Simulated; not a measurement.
Lr I, configuration [Rn] 5f14 6d2 7p1 (not the ground configuration). All-electron calculation, scalar-relativistic Kohn-Sham, PBE, spin-polarised, spherical densities, finite nucleus; open shells are filled with parallel spins first (spin-orbit coupling, left out, can overturn this in heavy ions); Fermi nuclear charge, rms radius 5.95 fm (estimated from 0.836 A^(1/3) + 0.57 fm). Program: a radial shooting solver on a logarithmic mesh with Libxc functionals.

Unscreened Slater integrals over Kohn-Sham orbitals (hartree). They are taken over the spin-up orbitals.

integral       value
F0(7p,7p)    0.17207
F2(7p,7p)   0.092417
F0(7p,6d)    0.20383
F2(7p,6d)   0.080241
G1(7p,6d)   0.070628
G3(7p,6d)   0.046643
F0(7p,5f)    0.22530
F2(7p,5f)   0.025041
G2(7p,5f)  0.0060049
G4(7p,5f)  0.0052466
F0(7p,6p)    0.22097
F2(7p,6p)   0.040209
G0(7p,6p)  0.0064766
G2(7p,6p)  0.0086907
F0(6d,6d)    0.29616
F2(6d,6d)    0.14441
F4(6d,6d)   0.092038
F0(6d,5f)    0.39490
F2(6d,5f)   0.096186
F4(6d,5f)   0.045746
G1(6d,5f)   0.045948
G3(6d,5f)   0.034144
G5(6d,5f)   0.025598
F0(6d,6p)    0.37730
F2(6d,6p)    0.15136
G1(6d,6p)    0.15223
G3(6d,6p)   0.093531
F0(5f,5f)    0.91751
F2(5f,5f)    0.45239
F4(5f,5f)    0.29525
F6(5f,5f)    0.21688
F0(5f,6p)    0.68615
F2(5f,6p)    0.28732
G2(5f,6p)    0.17574
G4(5f,6p)    0.13049
F0(6p,6p)    0.59452
F2(6p,6p)    0.32339

Derived for the open shells (J is the average intra-shell exchange parameter used in DFT+U). 6d: Racah B = F2/49 - 5 F4/441 = 0.001904 hartree, C = 35 F4/441 = 0.007305 hartree, C/B = 3.84, F4/F2 = 0.637, J = (F2 + F4)/14 = 0.01689 hartree. 7p: J = F2/5 = 0.01848 hartree.

The calculation behind this needed 0.32 s of wall time on one thread (processor not recorded).
